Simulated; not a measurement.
A short molecular-dynamics run on Ti(C5H4CF3)Cl3 (C6H4Cl3F3Ti).

```yaml
crystal:
  periodic: [false, false, false]
  atoms:
    - {symbol: Ti, position_ang: [-0.320832, -0.482261, -1.411858]}
    - {symbol: C, position_ang: [0.370363, 0.491733, 0.633031]}
    - {symbol: C, position_ang: [1.305071, 1.667811, 0.684106]}
    - {symbol: F, position_ang: [0.960848, 2.614181, -0.216869]}
    - {symbol: F, position_ang: [1.266459, 2.247444, 1.909587]}
    - {symbol: F, position_ang: [2.579469, 1.296885, 0.448332]}
    - {symbol: C, position_ang: [-1.054003, 0.569013, 0.594596]}
    - {symbol: C, position_ang: [-1.552993, -0.761331, 0.595407]}
    - {symbol: C, position_ang: [-0.439601, -1.657174, 0.659366]}
    - {symbol: C, position_ang: [0.749637, -0.885093, 0.690709]}
    - {symbol: H, position_ang: [-1.643701, 1.489397, 0.524597]}
    - {symbol: H, position_ang: [-2.606692, -1.052827, 0.506125]}
    - {symbol: H, position_ang: [-0.494964, -2.751340, 0.631797]}
    - {symbol: H, position_ang: [1.779033, -1.259878, 0.697112]}
    - {symbol: Cl, position_ang: [1.718612, -0.391071, -2.251553]}
    - {symbol: Cl, position_ang: [-1.401476, 1.169425, -2.402579]}
    - {symbol: Cl, position_ang: [-1.215250, -2.304905, -2.291896]}
basis:
  gaussian: {orbitals: "6-31G*"}
hamiltonian: {xc: {name: PBE}, dispersion: d3bj}
md: {timestep: 0.5 fs, n_steps: 25, ensemble: nvt_nose_hoover, temperature: 700, initial_velocities: maxwell_boltzmann, seed: 532}
scf: {omitted_lower_state_checks: [starts]}
```

```sh
$ dft run in.yaml --threads 2 --pin off --events-out ev --progress --plain --max-ram 22528MiB --backend cuda --devices 0, --max-vram 18GiB
```

| step | time (fs) | potential energy (eV) | kinetic (eV) | T (K) | conserved (eV) |
| --- | --- | --- | --- | --- | --- |
| 0 | 0.0 | -75088.5582 | 1.3572 | 700 | -75087.2010 |
| 1 | 0.5 | -75088.5462 | 1.3453 | 694 | -75087.2009 |
| 2 | 1.0 | -75088.5085 | 1.3079 | 675 | -75087.2006 |
| 3 | 1.5 | -75088.4501 | 1.2499 | 645 | -75087.2002 |
| 4 | 2.0 | -75088.3779 | 1.1782 | 608 | -75087.1997 |
| 5 | 2.5 | -75088.2993 | 1.1001 | 567 | -75087.1993 |
| 6 | 3.0 | -75088.2211 | 1.0222 | 527 | -75087.1990 |
| 7 | 3.5 | -75088.1479 | 0.9491 | 490 | -75087.1989 |
| 8 | 4.0 | -75088.0819 | 0.8831 | 455 | -75087.1989 |
| 9 | 4.5 | -75088.0231 | 0.8243 | 425 | -75087.1989 |
| 10 | 5.0 | -75087.9705 | 0.7717 | 398 | -75087.1990 |
| 11 | 5.5 | -75087.9233 | 0.7246 | 374 | -75087.1990 |
| 12 | 6.0 | -75087.8822 | 0.6838 | 353 | -75087.1988 |
| 13 | 6.5 | -75087.8503 | 0.6523 | 336 | -75087.1985 |
| 14 | 7.0 | -75087.8325 | 0.6349 | 327 | -75087.1982 |
| 15 | 7.5 | -75087.8337 | 0.6365 | 328 | -75087.1980 |
| 16 | 8.0 | -75087.8564 | 0.6592 | 340 | -75087.1982 |
| 17 | 8.5 | -75087.8980 | 0.7004 | 361 | -75087.1986 |
| 18 | 9.0 | -75087.9509 | 0.7529 | 388 | -75087.1993 |
| 19 | 9.5 | -75088.0050 | 0.8067 | 416 | -75087.1999 |
| 20 | 10.0 | -75088.0508 | 0.8524 | 440 | -75087.2003 |
| 21 | 10.5 | -75088.0820 | 0.8838 | 456 | -75087.2004 |
| 22 | 11.0 | -75088.0965 | 0.8987 | 464 | -75087.2002 |
| 23 | 11.5 | -75088.0959 | 0.8988 | 464 | -75087.2000 |
| 24 | 12.0 | -75088.0844 | 0.8879 | 458 | -75087.1996 |
| 25 | 12.5 | -75088.0670 | 0.8713 | 449 | -75087.1993 |

Velocities are drawn at the set temperature; a run this short doesn't reach equilibrium.

The 6-31G sets use Cartesian d functions.

Frames (Å, forces in eV/Å):

```xyz
17
time=0.0 fs
Ti   -0.321   -0.482   -1.412    0.031    0.018    0.288
C     0.370    0.492    0.633    0.032    0.040   -0.008
C     1.305    1.668    0.684   -0.156   -0.178    0.079
F     0.961    2.614   -0.217   -0.103    0.196   -0.216
F     1.266    2.247    1.910   -0.030    0.089    0.236
F     2.579    1.297    0.448    0.261   -0.119   -0.061
C    -1.054    0.569    0.595   -0.074    0.108    0.011
C    -1.553   -0.761    0.595   -0.201   -0.047   -0.023
C    -0.440   -1.657    0.659   -0.002   -0.199    0.008
C     0.750   -0.885    0.691    0.128   -0.049    0.004
H    -1.644    1.489    0.525    0.127   -0.194    0.016
H    -2.607   -1.053    0.506    0.216    0.060    0.024
H    -0.495   -2.751    0.632    0.009    0.227    0.009
H     1.779   -1.260    0.697   -0.217    0.081   -0.002
Cl    1.719   -0.391   -2.252    0.139   -0.018   -0.126
Cl   -1.401    1.169   -2.403   -0.094    0.124   -0.129
Cl   -1.215   -2.305   -2.292   -0.065   -0.139   -0.110
17
time=0.5 fs
Ti   -0.319   -0.483   -1.414   -0.013    0.041    0.330
C     0.372    0.496    0.632   -0.059   -0.404   -0.093
C     1.302    1.665    0.678    0.100   -0.053    0.376
F     0.964    2.615   -0.214   -0.135    0.265   -0.368
F     1.262    2.248    1.909   -0.013    0.010    0.140
F     2.581    1.292    0.449    0.132   -0.084   -0.064
C    -1.051    0.563    0.592   -0.273    0.973   -0.028
C    -1.554   -0.756    0.593   -0.050   -0.438    0.015
C    -0.437   -1.654    0.665   -0.332   -0.053   -0.090
C     0.745   -0.889    0.690    0.362    0.299   -0.007
H    -1.636    1.501    0.509    0.289   -0.570    0.079
H    -2.601   -1.058    0.506    0.082    0.084    0.009
H    -0.491   -2.739    0.624   -0.018   -0.063    0.037
H     1.770   -1.267    0.681   -0.097    0.051    0.041
Cl    1.719   -0.389   -2.251    0.165   -0.019   -0.140
Cl   -1.404    1.171   -2.401   -0.076    0.101   -0.126
Cl   -1.215   -2.307   -2.290   -0.062   -0.140   -0.109
17
time=1.5 fs
Ti   -0.316   -0.484   -1.418   -0.104    0.090    0.409
C     0.376    0.503    0.630   -0.269   -1.266   -0.253
C     1.296    1.661    0.666    0.617    0.197    0.943
F     0.969    2.617   -0.207   -0.195    0.405   -0.669
F     1.254    2.249    1.906    0.021   -0.137   -0.029
F     2.584    1.283    0.450   -0.119   -0.013   -0.073
C    -1.046    0.550    0.587   -0.502    2.514   -0.115
C    -1.556   -0.745    0.588    0.232   -1.212    0.098
C    -0.431   -1.647    0.676   -1.019    0.179   -0.265
C     0.737   -0.896    0.690    0.871    0.996   -0.027
H    -1.617    1.518    0.478    0.470   -1.120    0.205
H    -2.589   -1.067    0.506   -0.199    0.116   -0.021
H    -0.483   -2.717    0.610   -0.072   -0.624    0.075
H     1.751   -1.281    0.650    0.150   -0.012    0.118
Cl    1.719   -0.384   -2.249    0.216   -0.022   -0.169
Cl   -1.408    1.174   -2.397   -0.040    0.052   -0.120
Cl   -1.216   -2.310   -2.285   -0.057   -0.142   -0.108
17
time=2.5 fs
Ti   -0.312   -0.486   -1.422   -0.198    0.139    0.484
C     0.380    0.510    0.629   -0.491   -2.039   -0.393
C     1.290    1.656    0.655    1.111    0.432    1.452
F     0.974    2.620   -0.201   -0.250    0.539   -0.956
F     1.245    2.250    1.904    0.058   -0.268   -0.161
F     2.587    1.274    0.451   -0.350    0.059   -0.082
C    -1.041    0.540    0.581   -0.504    3.659   -0.190
C    -1.557   -0.735    0.583    0.421   -1.924    0.183
C    -0.426   -1.641    0.686   -1.711    0.149   -0.419
C     0.729   -0.903    0.689    1.452    1.633   -0.048
H    -1.594    1.525    0.449    0.449   -1.336    0.306
H    -2.579   -1.075    0.506   -0.427    0.144   -0.047
H    -0.476   -2.700    0.596   -0.115   -0.970    0.106
H     1.734   -1.294    0.620    0.344   -0.056    0.185
Cl    1.719   -0.379   -2.248    0.267   -0.023   -0.198
Cl   -1.412    1.177   -2.394   -0.005    0.004   -0.115
Cl   -1.216   -2.313   -2.281   -0.051   -0.142   -0.107
17
time=3.5 fs
Ti   -0.309   -0.487   -1.426   -0.294    0.184    0.556
C     0.383    0.515    0.626   -0.688   -2.663   -0.509
C     1.285    1.652    0.645    1.545    0.632    1.884
F     0.979    2.622   -0.196   -0.293    0.654   -1.213
F     1.237    2.251    1.902    0.096   -0.381   -0.256
F     2.590    1.264    0.453   -0.551    0.133   -0.091
C    -1.036    0.533    0.575   -0.327    4.289   -0.233
C    -1.559   -0.727    0.578    0.469   -2.514    0.263
C    -0.422   -1.634    0.697   -2.352   -0.263   -0.574
C     0.722   -0.908    0.688    2.090    2.134   -0.078
H    -1.567    1.520    0.424    0.240   -1.191    0.358
H    -2.573   -1.082    0.506   -0.530    0.189   -0.063
H    -0.470   -2.693    0.583   -0.139   -0.942    0.156
H     1.719   -1.309    0.592    0.429   -0.054    0.248
Cl    1.720   -0.374   -2.246    0.318   -0.024   -0.229
Cl   -1.416    1.180   -2.390    0.030   -0.042   -0.111
Cl   -1.217   -2.317   -2.276   -0.044   -0.140   -0.108
17
time=4.5 fs
Ti   -0.306   -0.489   -1.430   -0.391    0.220    0.626
C     0.386    0.518    0.624   -0.818   -3.086   -0.598
C     1.282    1.649    0.637    1.885    0.781    2.222
F     0.984    2.625   -0.191   -0.321    0.737   -1.428
F     1.228    2.252    1.900    0.138   -0.478   -0.318
F     2.592    1.255    0.454   -0.716    0.208   -0.096
C    -1.032    0.529    0.570   -0.026    4.309   -0.223
C    -1.560   -0.721    0.573    0.384   -2.922    0.333
C    -0.420   -1.627    0.707   -2.857   -0.965   -0.744
C     0.717   -0.912    0.687    2.700    2.435   -0.123
H    -1.538    1.503    0.401   -0.134   -0.675    0.340
H    -2.572   -1.086    0.504   -0.485    0.260   -0.069
H    -0.466   -2.694    0.572   -0.146   -0.580    0.243
H     1.709   -1.324    0.566    0.393   -0.001    0.316
Cl    1.720   -0.369   -2.245    0.369   -0.025   -0.261
Cl   -1.420    1.183   -2.387    0.062   -0.086   -0.108
Cl   -1.217   -2.320   -2.272   -0.036   -0.136   -0.112
17
time=5.5 fs
Ti   -0.303   -0.490   -1.434   -0.490    0.246    0.695
C     0.388    0.519    0.620   -0.849   -3.269   -0.658
C     1.280    1.646    0.630    2.102    0.866    2.458
F     0.989    2.628   -0.187   -0.329    0.775   -1.590
F     1.220    2.252    1.897    0.184   -0.560   -0.350
F     2.594    1.246    0.455   -0.842    0.286   -0.096
C    -1.028    0.529    0.564    0.333    3.713   -0.146
C    -1.560   -0.717    0.569    0.224   -3.095    0.392
C    -0.421   -1.622    0.716   -3.131   -1.700   -0.920
C     0.714   -0.913    0.686    3.143    2.496   -0.179
H    -1.510    1.480    0.382   -0.629    0.160    0.244
H    -2.576   -1.089    0.503   -0.328    0.347   -0.067
H    -0.462   -2.700    0.563   -0.147   -0.079    0.350
H     1.703   -1.338    0.543    0.276    0.093    0.388
Cl    1.720   -0.364   -2.243    0.419   -0.024   -0.294
Cl   -1.424    1.186   -2.384    0.091   -0.125   -0.107
Cl   -1.218   -2.324   -2.267   -0.027   -0.129   -0.120
17
time=6.5 fs
Ti   -0.300   -0.491   -1.438   -0.589    0.260    0.763
C     0.389    0.516    0.617   -0.762   -3.191   -0.691
C     1.279    1.643    0.625    2.178    0.882    2.588
F     0.993    2.632   -0.184   -0.316    0.760   -1.693
F     1.212    2.252    1.895    0.234   -0.630   -0.358
F     2.596    1.237    0.456   -0.926    0.367   -0.088
C    -1.023    0.531    0.558    0.623    2.711   -0.024
C    -1.561   -0.715    0.565    0.063   -3.008    0.439
C    -0.424   -1.617    0.724   -3.103   -2.219   -1.078
C     0.713   -0.913    0.685    3.288    2.307   -0.233
H    -1.489    1.458    0.365   -1.123    1.091    0.098
H    -2.582   -1.088    0.500   -0.127    0.423   -0.062
H    -0.460   -2.708    0.557   -0.154    0.351    0.449
H     1.699   -1.352    0.524    0.144    0.200    0.457
Cl    1.721   -0.359   -2.242    0.468   -0.022   -0.328
Cl   -1.429    1.189   -2.380    0.117   -0.162   -0.108
Cl   -1.219   -2.328   -2.263   -0.016   -0.121   -0.130
17
time=7.5 fs
Ti   -0.297   -0.493   -1.441   -0.685    0.263    0.828
C     0.390    0.512    0.613   -0.561   -2.852   -0.700
C     1.281    1.642    0.623    2.110    0.834    2.608
F     0.998    2.636   -0.181   -0.280    0.690   -1.733
F     1.204    2.252    1.892    0.290   -0.688   -0.344
F     2.597    1.228    0.457   -0.968    0.448   -0.072
C    -1.018    0.536    0.552    0.639    1.787    0.060
C    -1.561   -0.716    0.561   -0.041   -2.673    0.473
C    -0.429   -1.614    0.732   -2.758   -2.390   -1.201
C     0.715   -0.911    0.684    3.068    1.895   -0.264
H    -1.477    1.447    0.349   -1.397    1.674   -0.004
H    -2.590   -1.083    0.497    0.048    0.462   -0.057
H    -0.460   -2.712    0.556   -0.171    0.584    0.512
H     1.697   -1.364    0.509    0.056    0.294    0.510
Cl    1.722   -0.354   -2.241    0.516   -0.020   -0.362
Cl   -1.433    1.192   -2.377    0.140   -0.195   -0.115
Cl   -1.219   -2.331   -2.259   -0.005   -0.112   -0.142
17
time=8.5 fs
Ti   -0.294   -0.494   -1.445   -0.776    0.258    0.888
C     0.390    0.505    0.608   -0.268   -2.277   -0.685
C     1.284    1.641    0.622    1.907    0.735    2.521
F     1.002    2.640   -0.180   -0.223    0.567   -1.713
F     1.196    2.251    1.889    0.351   -0.732   -0.308
F     2.598    1.220    0.458   -0.967    0.530   -0.045
C    -1.013    0.542    0.545    0.224    1.375    0.012
C    -1.561   -0.719    0.558   -0.065   -2.135    0.496
C    -0.437   -1.614    0.739   -2.151   -2.196   -1.279
C     0.720   -0.907    0.682    2.507    1.313   -0.262
H    -1.479    1.452    0.333   -1.267    1.537    0.039
H    -2.598   -1.073    0.494    0.150    0.448   -0.052
H    -0.461   -2.711    0.559   -0.196    0.571    0.528
H     1.695   -1.374    0.499    0.045    0.352    0.538
Cl    1.723   -0.349   -2.239    0.560   -0.017   -0.395
Cl   -1.437    1.195   -2.374    0.161   -0.226   -0.128
Cl   -1.220   -2.335   -2.254    0.007   -0.102   -0.155
17
time=9.5 fs
Ti   -0.291   -0.495   -1.448   -0.859    0.249    0.942
C     0.390    0.496    0.602    0.075   -1.511   -0.647
C     1.288    1.640    0.624    1.593    0.600    2.328
F     1.006    2.645   -0.179   -0.147    0.401   -1.637
F     1.188    2.250    1.886    0.417   -0.760   -0.248
F     2.598    1.211    0.459   -0.924    0.611   -0.009
C    -1.007    0.549    0.539   -0.541    1.436   -0.162
C    -1.562   -0.724    0.555   -0.010   -1.450    0.505
C    -0.446   -1.615    0.744   -1.379   -1.696   -1.306
C     0.727   -0.902    0.681    1.703    0.632   -0.224
H    -1.493    1.470    0.318   -0.781    0.786    0.221
H    -2.604   -1.060    0.489    0.163    0.381   -0.050
H    -0.465   -2.704    0.568   -0.223    0.319    0.493
H     1.694   -1.379    0.494    0.116    0.365    0.537
Cl    1.724   -0.344   -2.238    0.599   -0.015   -0.427
Cl   -1.441    1.197   -2.371    0.179   -0.255   -0.147
Cl   -1.220   -2.339   -2.250    0.020   -0.091   -0.169
17
time=10.5 fs
Ti   -0.289   -0.496   -1.451   -0.933    0.239    0.987
C     0.390    0.486    0.597    0.407   -0.618   -0.589
C     1.294    1.640    0.627    1.197    0.445    2.036
F     1.010    2.650   -0.179   -0.055    0.203   -1.515
F     1.180    2.249    1.882    0.487   -0.769   -0.162
F     2.598    1.203    0.460   -0.838    0.690    0.036
C    -1.002    0.558    0.533   -1.380    1.574   -0.361
C    -1.562   -0.730    0.553    0.094   -0.677    0.502
C    -0.456   -1.617    0.749   -0.554   -1.005   -1.288
C     0.735   -0.897    0.679    0.790   -0.079   -0.157
H    -1.514    1.496    0.304   -0.172   -0.123    0.437
H    -2.608   -1.043    0.485    0.099    0.271   -0.048
H    -0.470   -2.695    0.581   -0.245   -0.111    0.421
H     1.693   -1.382    0.494    0.245    0.336    0.512
Cl    1.725   -0.340   -2.238    0.632   -0.013   -0.457
Cl   -1.445    1.200   -2.367    0.194   -0.282   -0.169
Cl   -1.221   -2.342   -2.246    0.032   -0.081   -0.183
17
time=11.5 fs
Ti   -0.286   -0.497   -1.453   -0.995    0.232    1.021
C     0.391    0.476    0.590    0.667    0.332   -0.513
C     1.301    1.641    0.632    0.752    0.284    1.655
F     1.014    2.655   -0.180    0.047   -0.012   -1.356
F     1.173    2.247    1.879    0.559   -0.757   -0.046
F     2.597    1.196    0.461   -0.714    0.765    0.089
C    -0.998    0.568    0.527   -2.037    1.477   -0.497
C    -1.563   -0.736    0.551    0.201    0.122    0.485
C    -0.467   -1.620    0.753    0.234   -0.298   -1.242
C     0.743   -0.891    0.677   -0.096   -0.766   -0.077
H    -1.537    1.522    0.295    0.350   -0.825    0.593
H    -2.612   -1.023    0.480   -0.005    0.139   -0.046
H    -0.477   -2.686    0.599   -0.257   -0.584    0.336
H     1.696   -1.381    0.499    0.385    0.282    0.472
Cl    1.726   -0.335   -2.237    0.658   -0.011   -0.485
Cl   -1.449    1.203   -2.364    0.208   -0.308   -0.192
Cl   -1.221   -2.346   -2.242    0.043   -0.071   -0.198
17
time=12.5 fs
Ti   -0.284   -0.498   -1.456   -1.045    0.230    1.043
C     0.392    0.465    0.584    0.805    1.263   -0.421
C     1.309    1.642    0.639    0.289    0.125    1.200
F     1.018    2.660   -0.182    0.153   -0.230   -1.172
F     1.166    2.245    1.876    0.630   -0.720    0.100
F     2.596    1.188    0.462   -0.557    0.834    0.148
C    -0.995    0.579    0.520   -2.376    1.058   -0.536
C    -1.563   -0.743    0.549    0.252    0.886    0.451
C    -0.478   -1.623    0.755    0.929    0.206   -1.193
C     0.752   -0.887    0.675   -0.841   -1.396    0.000
H    -1.557    1.539    0.291    0.685   -1.184    0.653
H    -2.616   -1.001    0.474   -0.096    0.003   -0.041
H    -0.488   -2.683    0.619   -0.256   -0.901    0.270
H     1.702   -1.378    0.509    0.478    0.228    0.431
Cl    1.728   -0.330   -2.236    0.676   -0.010   -0.508
Cl   -1.452    1.205   -2.361    0.221   -0.333   -0.212
Cl   -1.222   -2.350   -2.238    0.054   -0.060   -0.212
```

Run time 45 s (2 threads of AMD EPYC 7R13 on a shared host and a share (18 GiB) of an NVIDIA H100 80GB HBM3), peak host memory 0.93 GiB.
